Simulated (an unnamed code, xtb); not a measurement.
CH7BFN: which of two conformers lies lower

We compare a, `C[NH2+][BH2-]F`, a singlet, with b, `C[NH2+][BH2-]F`, a singlet. Both are isolated molecules in the gas phase, relaxed with PBE-D3(BJ)/def2-SVP.

a (Å):

```yaml
atoms:
  - { symbol: C, position_ang: [0.8615, -0.7819, 1.4592] }
  - { symbol: B, position_ang: [-1.2222, -0.3723, 3.0362] }
  - { symbol: F, position_ang: [-2.1835, 0.6432, 3.1344] }
  - { symbol: N, position_ang: [-0.2540, 0.1296, 1.7769] }
  - { symbol: H, position_ang: [1.4879, -0.8953, 2.3631] }
  - { symbol: H, position_ang: [0.4416, -1.7735, 1.2090] }
  - { symbol: H, position_ang: [1.4792, -0.4121, 0.6178] }
  - { symbol: H, position_ang: [0.0951, 1.0697, 2.0195] }
  - { symbol: H, position_ang: [-0.8672, 0.2620, 0.9578] }
  - { symbol: H, position_ang: [-1.6642, -1.4616, 2.6421] }
  - { symbol: H, position_ang: [-0.4384, -0.4319, 3.9950] }
```

b (Å):

| atom | x (Å) | y (Å) | z (Å) |
| --- | --- | --- | --- |
| C | 2.2092 | -1.3132 | 0.0892 |
| B | -0.2030 | -1.8720 | -0.8129 |
| F | 0.2019 | -3.2158 | -0.8627 |
| N | 0.7610 | -1.2057 | 0.3677 |
| H | 2.4365 | -2.3796 | -0.0893 |
| H | 2.8284 | -0.9216 | 0.9201 |
| H | 2.4248 | -0.7559 | -0.8410 |
| H | 0.4736 | -0.2231 | 0.4862 |
| H | 0.5305 | -1.6833 | 1.2526 |
| H | 0.0772 | -1.2147 | -1.8256 |
| H | -1.3465 | -1.7002 | -0.3681 |

Q: Which of the two would you expect CCSD(T)/def2-SVP + ΔMP2/def2-TZVPP electronic energies to favour?

A: Too close to call at this level: CCSD(T)/def2-SVP + ΔMP2/def2-TZVPP gives E(b) − E(a) = −0.65 kJ/mol.

The same difference at several levels:

| level | geometry | E(b) − E(a) (kJ/mol) | departure from the last row (kJ/mol) | job, with rough time for the two |
| --- | --- | --- | --- | --- |
| PBE-D3(BJ)/def2-SVP | PBE-D3(BJ)/def2-SVP | −2.30 | −1.64 | optimisation, 68 s |
| HF/def2-SVP | PBE-D3(BJ)/def2-SVP | −0.81 | −0.16 | part of the CCSD(T) run |
| MP2/def2-SVP | PBE-D3(BJ)/def2-SVP | −1.83 | −1.18 | part of the CCSD(T) run |
| CCSD(T)/def2-SVP | PBE-D3(BJ)/def2-SVP | −1.86 | −1.20 | single point |
| CCSD(T)/def2-SVP + ΔMP2/def2-TZVPP | PBE-D3(BJ)/def2-SVP | −0.65 |  | single point, 65 s |

The largest departure from CCSD(T)/def2-SVP + ΔMP2/def2-TZVPP is that of PBE-D3(BJ)/def2-SVP, 1.64 kJ/mol. Levels run at GFN2-xTB geometries aren't shown. The last row adds to CCSD(T) the change of the MP2 difference between the two basis sets, here +1.20 kJ/mol.

With harmonic frequencies from PBE-D3(BJ)/def2-SVP (ideal gas, rigid rotor, one conformer each, 298.15 K, 1 atm): the zero-point term adds +0.62 kJ/mol; ΔH is −0.43 and ΔG +0.83 kJ/mol.

The correlated steps freeze 4 core orbitals. Mirror images aren't counted in ΔG. Programs: unnamed code; the last row on 1 thread of Intel(R) Xeon(R) Processor @ 2.50GHz (Skylake/Cascade Lake) on a shared host.

Time and hardware: 14 timed runs behind this (inputs of 11 atoms), on one thread of Intel Xeon at 2.5 GHz (Skylake/Cascade Lake). The machines were shared with other jobs. The unnamed code was a development build.
